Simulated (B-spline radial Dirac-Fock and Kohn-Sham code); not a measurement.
# Ionisation of each subshell: Fm⁵¹⁺

System: fermium as Fm⁵¹⁺, [Kr] 4d10 4f3; nuclear rms radius 5.8852 fm (A = 257).

Method: Dirac-Fock ΔSCF + Breit + QED. Computed with a radial B-spline solver. Correlation and solid-state effects are left out. Energies are counted from the vacuum level.

All terms are in eV, carry their sign (relaxation lowers the binding energy) and add up to the binding energy; ⟨r⟩ is the mean radius of the orbital in the initial state.

```csv
subshell,−ε (Koopmans),relaxation,Breit,self-energy,vacuum polarisation,binding energy,⟨r⟩ (bohr)
K,145495.4,-82.03,-646.00,-483.95,137.67,144421.1,0.012
L1,30260.4,-37.29,-85.49,-84.17,23.47,30077.0,0.049
L2,29326.9,-43.67,-140.89,-11.33,3.79,29134.9,0.040
L3,23473.9,-35.88,-70.61,-7.94,-0.64,23358.8,0.051
M1,9705.2,-12.66,-18.68,-20.08,5.66,9659.5,0.129
M2,9282.2,-14.11,-30.43,-3.30,1.03,9235.4,0.120
M3,7872.0,-11.18,-14.76,-2.29,-0.19,7843.5,0.140
M4,7227.3,-14.07,-13.34,1.08,-0.22,7200.7,0.120
M5,6957.7,-13.07,-9.15,0.42,-0.20,6935.7,0.126
N1,4186.4,-2.39,-5.73,-6.19,1.75,4173.9,0.267
N2,3989.9,-2.59,-9.09,-1.00,0.33,3977.6,0.262
N3,3552.0,-1.94,-4.24,-0.72,-0.06,3545.1,0.293
N4,3246.8,-2.24,-3.67,0.30,-0.07,3241.1,0.282
N5,3164.1,-2.01,-2.43,0.11,-0.06,3159.7,0.290
"N6,7",2803.3,-2.53,-0.77,0.25,-0.05,2800.2,0.267
```

For the deepest level, K (1s), the Breit terms make up -0.447 % of the binding energy, QED -0.240 % and orbital relaxation -0.057 %.

Spin-orbit splittings: 2p 5776.1 eV, 3p 1391.9 eV, 3d 265.0 eV, 4p 432.5 eV, 4d 81.39 eV.

Going to the tabulated ground configuration of the next ion removes an electron from N6,7 (4f), computed at 2800.2 eV. NIST lists 2760 ± 140 eV as the ionisation energy of this species (theoretical), -40.23 eV from the computed value, within the stated uncertainty.
